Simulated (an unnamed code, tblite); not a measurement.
Cost and result up the ladder for mer-FeBr3(NCMe)3 (C₆H₉Br₃FeN₃) (22 atoms). Total charge 0; doublet. Geometry: PBE-D4/def2-SVP.

```xyz
22

Fe   -0.261   -0.455   -0.664
Br   -1.937   -1.283    0.881
Br    1.555    0.612   -1.864
Br   -1.015   -1.746   -2.510
N     0.349    0.595    0.846
C     0.709    1.222    1.760
C     1.147    1.997    2.905
H     0.530    1.753    3.793
H     1.054    3.082    2.696
H     2.208    1.775    3.138
N     0.858   -1.870   -0.217
C     1.533   -2.795    0.007
C     2.351   -3.970    0.241
H     2.127   -4.739   -0.527
H     2.139   -4.402    1.240
H     3.428   -3.716    0.178
N    -1.421    0.889   -1.214
C    -2.167    1.689   -1.615
C    -3.108    2.653   -2.156
H    -3.619    2.219   -3.041
H    -2.583    3.576   -2.474
H    -3.877    2.916   -1.402
```

The unnamed code on 2 threads of AMD EPYC 7R13 on a shared host and a share (18 GiB) of an NVIDIA H100 80GB HBM3; xTB runs through tblite. Times are rough, summed over both states, and most runs start from the orbitals of an earlier one. RPA@PBE/def2-TZVP serves as the yardstick here, not as an exact answer. The other state is a quartet at its own geometry.

The xTB rows come from tblite. B3LYP takes the VWN-RPA correlation. Correlated methods freeze 41 core orbitals; core or outer-core shells of Fe, Br are correlated, in sets that lack core-valence functions. Single mean-field runs in def2-TZVP are fitted with def2-universal-jkfit. The name describes the doublet; other states may take another shape.

Run but left out: HF/STO-3G, HF/def2-TZVP, MP2/def2-TZVP (doublet: ⟨S²⟩ 1.32 to 2.52, where a pure state has 0.75).

Correlated methods converge slowly with the basis.

xTB has no spin-polarisation term.

| level | functions | wall time | quartet − doublet (eV) | difference from RPA@PBE/def2-TZVP (eV) |
| --- | --- | --- | --- | --- |
| GFN2-xTB | 81 | – | 1.29 | 0.95 |
| GFN1-xTB | 90 | – | 1.16 | 0.83 |
| PBE-D4/def2-TZVP (with forces) | 522 | 11 s | 0.63 | 0.30 |
| CAM-B3LYP-D4/def2-TZVP | 522 | 17 s | 0.26 | -0.08 |
| r2SCAN-D4/def2-TZVP (with forces) | 522 | 18 s | 0.41 | 0.08 |
| PBE0-D4/def2-TZVP | 522 | 18 s | 0.17 | -0.16 |
| B3LYP-D4/def2-TZVP | 522 | 18 s | 0.27 | -0.07 |
| RPA@PBE/def2-TZVP | 522 | 20 s | 0.34 | 0.00 |
| r2SCANh-D4/def2-TZVP | 522 | 23 s | 0.24 | -0.09 |
